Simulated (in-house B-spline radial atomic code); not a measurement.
Radial electron density of Hs36+, [Xe] 4f14 5d4. Level of theory: scalar-relativistic (X2C) Hartree-Fock with fractional occupations, spin-polarised, spherical fractional occupations, Fermi nucleus of rms radius 5.96664 fm; calculated with a B-spline radial code for spherical atoms.

Caution: exact exchange at fractional occupations of open shells leaves self-interaction of up to several eV.

One-electron X2C: radii and densities carry no picture-change correction, so inner-shell <1/r> comes out high (for 1s by about 2 % at Z = 33, 5 % at 54, 10 % at 75, 30 % at 118) and <r> low.

Columns: r (bohr), 4πr²n(r) (electrons per bohr), bar.

```
0.000185     19.1 ####
0.000226    23.85 #####
0.000275    29.31 ######
0.000335    35.74 #######
0.000407    43.13 ########
0.000496    51.84 ##########
0.000604    61.83 ############
0.000736    73.25 ##############
0.000896    86.03 #################
 0.00109    100.1 ####################
 0.00133    115.5 #######################
 0.00162    131.5 ##########################
 0.00197    147.4 #############################
  0.0024    162.6 ################################
 0.00292    175.6 ##################################
 0.00356    185.1 ####################################
 0.00434    189.6 #####################################
 0.00528    187.9 #####################################
 0.00643      180 ###################################
 0.00784    167.2 #################################
 0.00954    153.1 ##############################
  0.0116      143 ############################
  0.0142    143.1 ############################
  0.0172    156.6 ###############################
   0.021    182.5 ####################################
  0.0256    210.1 #########################################
  0.0311    224.5 ############################################
  0.0379    215.9 ##########################################
  0.0462    190.7 #####################################
  0.0563    173.1 ##################################
  0.0685    183.6 ####################################
  0.0834    211.5 #########################################
   0.102      217 ###########################################
   0.124    182.5 ####################################
   0.151    145.5 #############################
   0.184    147.8 #############################
   0.224      165 ################################
   0.272    145.3 ############################
   0.332    94.41 ###################
   0.404    59.29 ############
   0.492    45.03 #########
   0.599    29.75 ######
   0.729    12.42 ##
   0.888     2.84 #
    1.08   0.3299 
    1.32   0.0158 
     1.6 0.0003317 
    1.95 1.958e-06
```

On this grid the curve has 4 maxima, near 0.00434, 0.0311, 0.102, 0.224 bohr.

The 5d up radial function P(r) = rR(r), positive near the nucleus:

```csv
r (bohr),P
0.00356,0.002454
0.00528,0.006503
0.00784,0.01707
0.0116,0.0432
0.0172,0.1044
0.0256,0.2332
0.0379,0.4485
0.0563,0.6862
0.0834,0.6637
0.124,0.02139
0.184,-0.8797
0.272,-0.644
0.404,0.9573
0.599,1.58
0.888,0.6232
1.32,0.05494
```

Time and hardware: the calculation behind this needed 0.5 s on one thread (processor not recorded).
